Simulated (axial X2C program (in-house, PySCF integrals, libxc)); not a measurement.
## How the levels of CmS (f8 s0 orbitals) move with the bond length

Computed with an axial X2C code built on PySCF integrals: two-component X2C with atomic mean-field Coulomb and Gaunt terms, basis Cm dyall-v3z, S dyall-av3z (cores contracted in-house). Orbitals come from Hartree–Fock averaged over the configuration Cm f8 s0; CI then distributes these electrons over the f, s shells of Cm.

At R = 2.429 Å:

| Ω | energy (cm⁻¹) | g∥ | μ (D) | configuration |
| --- | --- | --- | --- | --- |
| 6 | 0 | 17.65 | -11.33 | 100% f8 |
| 0 | 158 | 0.00 | -10.64 | 97% f8 |
| 1 | 188 | 3.28 | -10.66 | 97% f8 |
| 2 | 254 | 6.42 | -10.71 | 97% f8 |
| 3 | 343 | 9.26 | -10.84 | 98% f8 |
| 5 | 349 | 14.47 | -11.27 | 100% f8 |
| 4 | 435 | 11.69 | -11.09 | 99% f8 |
| 3 | 2653 | 10.31 | -10.24 | 92% f8 + 8% f7 s1 |
| 2 | 3139 | 5.63 | -10.54 | 95% f8 + 5% f7 s1 |
| 4 | 3480 | 11.95 | -10.76 | 96% f8 |
| 1 | 3627 | 1.36 | -10.72 | 96% f8 |
| 5 | 3891 | 15.01 | -11.23 | 100% f8 |
| 3 | 3928 | 7.58 | -10.91 | 97% f8 |
| 0 | 4107 | 0.00 | -10.86 | 98% f8 |

g∥ is the magnitude of 2⟨Lz + ge Sz⟩ for the +Ω component. μ is positive if the S end is positive. The lowest 14 levels at most are listed.

At R = 2.344 Å:

| Ω | energy (cm⁻¹) | g∥ | μ (D) | configuration |
| --- | --- | --- | --- | --- |
| 0 | 0 | 0.00 | -9.66 | 96% f8 |
| 1 | 44 | 3.44 | -9.66 | 96% f8 |
| 2 | 143 | 6.77 | -9.67 | 96% f8 |
| 3 | 327 | 9.90 | -9.72 | 96% f8 |
| 4 | 773 | 12.06 | -10.07 | 98% f8 |
| 6 | 787 | 17.64 | -10.48 | 100% f8 |
| 5 | 1054 | 14.49 | -10.43 | 100% f8 |
| 3 | 2355 | 10.17 | -9.35 | 93% f8 + 7% f7 s1 |
| 2 | 3097 | 5.84 | -9.57 | 95% f8 |
| 4 | 3749 | 12.07 | -9.75 | 95% f8 |
| 1 | 3771 | 1.59 | -9.77 | 96% f8 |
| 3 | 4345 | 7.42 | -10.06 | 97% f8 |
| 0 | 4369 | 0.00 | -9.88 | 97% f8 |
| 0 | 4415 | 0.00 | -9.85 | 97% f8 |

The lowest level lies 493 cm⁻¹ above the lowest at the first distance.

**Question.** How does the gap from the lowest to the fifth level change between the two distances?

**Answer.** From 343 to 773 cm⁻¹, a factor of 2.26.

There is no dynamic correlation: spin–orbit spacings and, for f shells, spacings inside one term are the most reliable numbers, splittings between terms come out too wide, and energies between configurations are not reliable, so the lowest level need not be the ground state of the molecule. At most 4 roots were kept for each Ω > 0 (twice that for Ω = 0) within 2.2 eV of the lowest, so higher up levels can be missing between those listed; levels with Ω > 0 are doubly degenerate and listed once, Ω = 0 levels singly. Some active spinors are only partly of the character that their shell is named for, so the shell names and counts are nominal. States that fill the shells left empty in the average are placed too high.

Of two timed runs behind this (inputs of 2 atoms), the shorter needed 3.6 s of wall time and the longer 5 s, on one thread of Arm Neoverse V2. The hosts were shared with other jobs, which can slow a run.
